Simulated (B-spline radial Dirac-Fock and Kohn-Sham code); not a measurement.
The computed values come from a B-spline atomic structure program: Dirac-Fock energy differences between relaxed states, corrected for Breit and QED terms. Free atoms and ions in their tabulated ground configurations, energies from the vacuum level.

Question: Order these levels by binding energy, lowest first.
A. Sr⁶⁺ 3p1/2
B. Tc³⁺ 3s
C. Rh²⁺ 3d5/2
D. P⁷⁺ 2s
E. Ta⁴⁺ 4d3/2
F. Eu 4p3/2

Answer: F (272.4 eV), E (295.3 eV), C (339.4 eV), D (361.4 eV), A (380.3 eV), B (593.5 eV).

Question: Order these levels by binding energy, lowest first.
A. Dy⁵⁺ 3p1/2
B. O⁷⁺ 1s
C. Pm⁷⁺ 3s
D. Ni⁴⁺ 2s
E. Tm⁺ 3p1/2
F. Pa⁺ 4s

Answer: B (871.4 eV), D (1098.9 eV), F (1405.0 eV), C (1770.8 eV), A (1927.5 eV), E (2098.7 eV).

Question: Order these levels by binding energy, lowest first.
A. Zn³⁺ 3p1/2
B. No⁴⁺ 6s
C. Ta⁷⁺ 5p
D. Ho⁴⁺ 4d3/2
E. Br⁵⁺ 3p3/2
F. Se⁵⁺ 3d3/2

Answer: B (121.1 eV), F (135.3 eV), C (140.7 eV), A (144.7 eV), D (236.1 eV), E (268.4 eV).

Question: Order these levels by binding energy, lowest first.
A. Eu³⁺ 4d5/2
B. Rh⁶⁺ 4s
C. La⁷⁺ 4p3/2
D. Th⁺ 5p3/2
E. Am⁵⁺ 5d3/2
F. Es²⁺ 5d3/2

Answer: F (167.2 eV), A (178.1 eV), B (188.5 eV), E (192.1 eV), D (206.4 eV), C (305.3 eV).
